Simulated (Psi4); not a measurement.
diboron tetrafluoride (B2F4), singlet, at a GFN2-xTB geometry.

Here is a job for Psi4.
```
memory 2 GB

molecule mol {
0 1
  F    -1.576872   -0.883978    0.675970
  B    -0.856332   -0.050030   -0.042943
  F    -1.593570    0.698751   -0.834960
  B     0.856332    0.050030    0.042943
  F     1.668795   -0.660205   -0.710020
  F     1.501647    0.845432    0.869010
}

set basis 6-31g
set reference rhf

energy('scs-mp2')
print_variables()
```

Q: Give the nuclear repulsion energy at the level SCS-MP2/6-31G in Psi4.

A: 203.2642 Eh

Q: Predict the MP2 correlation energy from SCS-MP2/6-31G.

A: -0.5908 Eh

Q: Predict the number of basis functions from SCS-MP2/6-31G.

A: 54

Q: Estimate the total energy that SCS-MP2/6-31G returns for this input.

A: -447.7893 Eh
